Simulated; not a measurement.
Two isomers of CH6AlBSSe: A = `CB[Se][AlH][SH]`, B = `C[Se][AlH][BH]S`.

Gas-phase electronic energies from the program, PBE0-D4/def2-TZVP geometries. CCSD(T)/CBS is the MP2 limit (def2-TZVPP, def2-QZVPP) plus CCSD(T) − MP2 in def2-TZVPP, frozen cores. DFT in def2-TZVPP. B3LYP here is the variant with VWN-RPA as its local correlation; programs differ in this. For Se outer-core shells are correlated without core-valence functions, which leaves a few kJ/mol of doubt a bond. Scalar relativity is left out up to krypton. Each species was taken in one conformer, which may not be the lowest. Close contacts that the SMILES don't draw, and that count in the energies: H···Al 1.94 Å in `CB[Se][AlH][SH]`.

Task: Which is lower in electronic energy at CCSD(T)/CBS, and by how much? (Best estimate.)

Result: Computed: A, by 185.1 kJ/mol.

Task: Give E(B) − E(A) in kJ/mol with MP2/def2-TZVPP, HF/def2-TZVPP, PBE0-D4, B3LYP-D4, B2PLYP, B3LYP, ωB97M-V. (Estimate.)

Result: Computed: MP2/def2-TZVPP 192.9, HF/def2-TZVPP 167.8, PBE0-D4 181.0, B3LYP-D4 170.0, B2PLYP 176.8, B3LYP 168.4, ωB97M-V 183.4. None reverses the order clearly.

Largest T1 diagnostic: 0.013.

In def2-TZVPP, CCSD(T) changes the Hartree–Fock value by +11.4 kJ/mol (the triples alone add +1.4 kJ/mol) and MP2 changes it by +25.1 kJ/mol. From PBE to PBE0 (25 % exact exchange), in def2-TZVPP and without D4, E(B) − E(A) moves by +7.0 kJ/mol.

Wall-clock times of runs on species here (11 atoms): PBE0-D4/def2-TZVPP single point (2 runs), 4.9 to 6.5 s each; wB97M-V/def2-TZVPP single point (2 runs), 16 to 23 s each; MP2/def2-QZVPP single point (2 runs), 38 to 44 s each; CCSD(T)/def2-TZVPP single point (2 runs), 3.7 to 7.1 min each. They ran on 4 threads of Arm Neoverse V1 or Intel Xeon Platinum 8488C. The hosts were shared, and the program was a development build.
